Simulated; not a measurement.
C3H10BN, SMILES `CBC(C)N`. Charge 0, multiplicity 1. Geometry: relaxed with PBE0-D4/def2-TZVP. It is one conformer, not always the lowest.

```xyz
15

C     0.882   -1.528    1.142
B    -0.311   -0.969    0.316
C    -0.212    0.293   -0.607
C    -1.339    1.279   -0.298
N     1.066    0.990   -0.543
H     1.435   -2.200    0.466
H     1.589   -0.756    1.456
H     0.591   -2.141    1.997
H    -1.367   -1.545    0.308
H    -0.429   -0.113   -1.620
H    -1.314    2.124   -0.993
H    -1.231    1.683    0.712
H    -2.317    0.802   -0.382
H     1.117    1.721   -1.243
H     1.840    0.360   -0.712
```

**Question.** What is the dipole moment at ωB97M-V/def2-TZVPP? (Best estimate.)

**Answer.** The calculation gave: 1.25 D, with components (0.42, -0.30, -1.14) D in this frame, pointing from negative to positive charge.

**Question.** And with PBE, r2SCAN, B3LYP? (Best estimate.)

**Answer.** The program gave: PBE 1.24 D, r2SCAN 1.23 D, B3LYP 1.23 D.

**Question.** Give the Mulliken charges with ωB97M-V, r2SCAN, B3LYP in def2-TZVPP. (Estimate.)

**Answer.** The program gave:
```csv
atom,ωB97M-V,r2SCAN,B3LYP
C1,-0.38,-0.26,-0.33
B2,-0.05,0.08,0.02
C3,0.03,0.11,0.08
C4,-0.33,-0.16,-0.27
N5,-0.30,-0.39,-0.35
H6,0.11,0.07,0.09
H7,0.12,0.08,0.11
H8,0.12,0.07,0.10
H9,0.08,-0.01,0.02
H10,0.10,0.03,0.06
H11,0.10,0.03,0.07
H12,0.12,0.05,0.09
H13,0.10,0.05,0.09
H14,0.09,0.12,0.11
H15,0.10,0.13,0.12
```

B3LYP here is the variant with VWN-RPA as its local correlation; programs differ in this.

Wall-clock times of runs on this molecule (15 atoms): PBE0-D4/def2-TZVPP single point, 3.4 s; wB97M-V/def2-TZVPP single point, 14 s; PBE0-D4/def2-TZVP relaxation, 53 s. They ran on 4 threads of Arm Neoverse V1. The hosts were shared with other jobs. The program was a development build.
